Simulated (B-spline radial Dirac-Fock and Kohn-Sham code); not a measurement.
**Magnetic form factor of the 4f shell of Po²⁸⁺**

System: Po²⁸⁺ in the configuration [Kr] 4d10 4f10.

These are calculated numbers from a radial B-spline solver; the model is relativistic Hartree-Fock (Dirac-Fock) wave functions, averaged over the configuration. ⟨j_K⟩ is the integral of the 4f radial density with the spherical Bessel function j_K(4πsr), s = sin θ/λ.

Hund's rules give S = 2, L = 6, J = 8 for 4f10, so g = 1.250, and the dipole approximation is F = ⟨j0⟩ + C₂⟨j2⟩ with C₂ = (2 − g)/g = 0.600.

```tsv
s (Å⁻¹)	⟨j0⟩	⟨j2⟩	⟨j4⟩	⟨j6⟩	F (dipole)
0	1.0000	0.0000	0.0000	0.0000	1.0000
0.06	0.9955	0.0018	0.0000	0.0000	0.9966
0.07	0.9938	0.0025	0.0000	0.0000	0.9953
0.09	0.9898	0.0041	0.0000	0.0000	0.9923
0.11	0.9848	0.0060	0.0000	0.0000	0.9885
0.14	0.9756	0.0097	0.0000	0.0000	0.9814
0.18	0.9599	0.0159	0.0001	0.0000	0.9695
0.22	0.9408	0.0234	0.0002	0.0000	0.9548
0.28	0.9058	0.0369	0.0006	0.0000	0.9279
0.35	0.8568	0.0554	0.0014	0.0000	0.8900
0.44	0.7832	0.0822	0.0032	0.0001	0.8326
0.55	0.6824	0.1168	0.0072	0.0003	0.7525
0.69	0.5472	0.1586	0.0154	0.0010	0.6424
0.87	0.3805	0.2001	0.0312	0.0031	0.5006
1.09	0.2115	0.2242	0.0557	0.0086	0.3460
1.37	0.0684	0.2145	0.0862	0.0206	0.1971
```

Radial moments of the shell: ⟨r²⟩ = 0.1712, ⟨r⁴⟩ = 0.04909, ⟨r⁶⟩ = 0.02137 in powers of bohr.
